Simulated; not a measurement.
`[CH3][Ga]([NH2])[NH2]` + `FBS` → `[NH2][Ga]([NH2])[F]` + `CBS`  (redistribution)

Gas-phase electronic energies from the program, PBE0-D4/def2-TZVP geometries. CCSD(T)/CBS adds triple-zeta CCSD(T) − MP2 to the extrapolated MP2 energy (def2 sets, frozen cores). This one scheme is used for every species. Functionals use def2-TZVPP. B3LYP here is the variant with VWN-RPA as its local correlation; programs differ in this. HSE06 is defined as in plane-wave codes. For Ga outer-core shells are correlated without core-valence functions, which leaves a few kJ/mol of doubt a bond. Scalar relativity is left out up to krypton. One conformer a species, not always the lowest.

```json
{"level": "LDA (SPW92)", "ΔE (kcal/mol)": "7.7", "difference from CCSD(T)/CBS": "0.8"}
{"level": "PBE-D4", "ΔE (kcal/mol)": "6.1", "difference from CCSD(T)/CBS": "-0.8"}
{"level": "revPBE-D4", "ΔE (kcal/mol)": "5.6", "difference from CCSD(T)/CBS": "-1.3"}
{"level": "BLYP-D4", "ΔE (kcal/mol)": "6.3", "difference from CCSD(T)/CBS": "-0.6"}
{"level": "r2SCAN-D4", "ΔE (kcal/mol)": "5.6", "difference from CCSD(T)/CBS": "-1.3"}
{"level": "B97M-V", "ΔE (kcal/mol)": "4.9", "difference from CCSD(T)/CBS": "-2.0"}
{"level": "B3LYP-D4", "ΔE (kcal/mol)": "6.2", "difference from CCSD(T)/CBS": "-0.7"}
{"level": "r2SCANh-D4", "ΔE (kcal/mol)": "5.6", "difference from CCSD(T)/CBS": "-1.3"}
{"level": "r2SCAN0-D4", "ΔE (kcal/mol)": "5.6", "difference from CCSD(T)/CBS": "-1.3"}
{"level": "HSE06-D4", "ΔE (kcal/mol)": "5.8", "difference from CCSD(T)/CBS": "-1.1"}
{"level": "BHLYP-D4", "ΔE (kcal/mol)": "5.8", "difference from CCSD(T)/CBS": "-1.1"}
{"level": "CAM-B3LYP-D4", "ΔE (kcal/mol)": "6.1", "difference from CCSD(T)/CBS": "-0.8"}
{"level": "ωB97M-V", "ΔE (kcal/mol)": "6.3", "difference from CCSD(T)/CBS": "-0.6"}
{"level": "B2PLYP", "ΔE (kcal/mol)": "5.6", "difference from CCSD(T)/CBS": "-1.3"}
{"level": "PBE", "ΔE (kcal/mol)": "5.9", "difference from CCSD(T)/CBS": "-1.0"}
{"level": "revPBE", "ΔE (kcal/mol)": "5.5", "difference from CCSD(T)/CBS": "-1.4"}
{"level": "BLYP", "ΔE (kcal/mol)": "6.0", "difference from CCSD(T)/CBS": "-0.9"}
{"level": "r2SCAN", "ΔE (kcal/mol)": "5.5", "difference from CCSD(T)/CBS": "-1.4"}
{"level": "PBE0", "ΔE (kcal/mol)": "5.7", "difference from CCSD(T)/CBS": "-1.2"}
{"level": "B3LYP", "ΔE (kcal/mol)": "5.9", "difference from CCSD(T)/CBS": "-1.0"}
{"level": "r2SCANh", "ΔE (kcal/mol)": "5.5", "difference from CCSD(T)/CBS": "-1.4"}
{"level": "r2SCAN0", "ΔE (kcal/mol)": "5.5", "difference from CCSD(T)/CBS": "-1.4"}
{"level": "HSE06", "ΔE (kcal/mol)": "5.7", "difference from CCSD(T)/CBS": "-1.2"}
{"level": "BHLYP", "ΔE (kcal/mol)": "5.4", "difference from CCSD(T)/CBS": "-1.5"}
{"level": "CAM-B3LYP", "ΔE (kcal/mol)": "5.9", "difference from CCSD(T)/CBS": "-1.0"}
{"level": "LC-ωPBE", "ΔE (kcal/mol)": "5.1", "difference from CCSD(T)/CBS": "-1.8"}
{"level": "HF/def2-SVP", "ΔE (kcal/mol)": "3.8", "difference from CCSD(T)/CBS": "-3.1"}
{"level": "MP2/def2-SVP", "ΔE (kcal/mol)": "4.7", "difference from CCSD(T)/CBS": "-2.2"}
{"level": "CCSD/def2-SVP", "ΔE (kcal/mol)": "4.6", "difference from CCSD(T)/CBS": "-2.3"}
{"level": "CCSD(T)/def2-SVP", "ΔE (kcal/mol)": "4.9", "difference from CCSD(T)/CBS": "-2.0"}
{"level": "HF/def2-TZVPP", "ΔE (kcal/mol)": "4.3", "difference from CCSD(T)/CBS": "-2.6"}
{"level": "MP2/def2-TZVPP", "ΔE (kcal/mol)": "5.9", "difference from CCSD(T)/CBS": "-1.0"}
{"level": "SCS-MP2/def2-TZVPP", "ΔE (kcal/mol)": "5.4", "difference from CCSD(T)/CBS": "-1.5"}
{"level": "CCSD/def2-TZVPP", "ΔE (kcal/mol)": "6.0", "difference from CCSD(T)/CBS": "-0.9"}
{"level": "CCSD(T)/def2-TZVPP", "ΔE (kcal/mol)": "6.2", "difference from CCSD(T)/CBS": "-0.7"}
{"level": "HF/def2-QZVPP", "ΔE (kcal/mol)": "4.0", "difference from CCSD(T)/CBS": "-2.9"}
{"level": "MP2/def2-QZVPP", "ΔE (kcal/mol)": "6.2", "difference from CCSD(T)/CBS": "-0.7"}
{"level": "HF/CBS(def2)", "ΔE (kcal/mol)": "4.0", "difference from CCSD(T)/CBS": "-2.9"}
{"level": "MP2/CBS(def2)", "ΔE (kcal/mol)": "6.6", "difference from CCSD(T)/CBS": "-0.3"}
{"level": "CCSD/CBS(def2)", "ΔE (kcal/mol)": "6.7", "difference from CCSD(T)/CBS": "-0.2"}
{"level": "CCSD(T)/CBS", "ΔE (kcal/mol)": "6.9", "difference from CCSD(T)/CBS": "0"}
```

Largest T1 diagnostic among the species: 0.014.

Leaving LDA and LC-ωPBE aside and taking each functional with its dispersion term where it has one, the values spread over 1.4 kcal/mol, from B97M-V to BLYP-D4. LDA lies +1.7 kcal/mol from PBE without D4. At CCSD(T), def2-SVP lies −2.0 kcal/mol from the extrapolated value and def2-TZVPP −0.7 kcal/mol.

CCSD(T)/CBS has its own doubt, a few kJ/mol and more with outer-core shells, so smaller differences from it don't rank the levels.

Wall-clock times of runs on species here (5 to 11 atoms): revPBE-D4/def2-TZVPP single point (4 runs), 0.55 to 1.8 s each on 2 to 4 threads; PBE0-D4/def2-TZVPP single point (4 runs), 0.65 to 2.3 s each on 2 to 4 threads; r2SCAN-D4/def2-TZVPP single point (4 runs), 1.1 to 3.6 s each on 2 to 4 threads; r2SCANh-D4/def2-TZVPP single point (4 runs), 1.2 to 3.9 s each on 2 to 4 threads; MP2/def2-QZVPP single point (3 runs), 12 to 19 s each on 2 to 4 threads; CCSD(T)/def2-QZVPP single point, 3.1 min on 2 threads. The processor was Intel Xeon Platinum 8259CL (where recorded). Some hosts were shared with other jobs. The program was a development build.
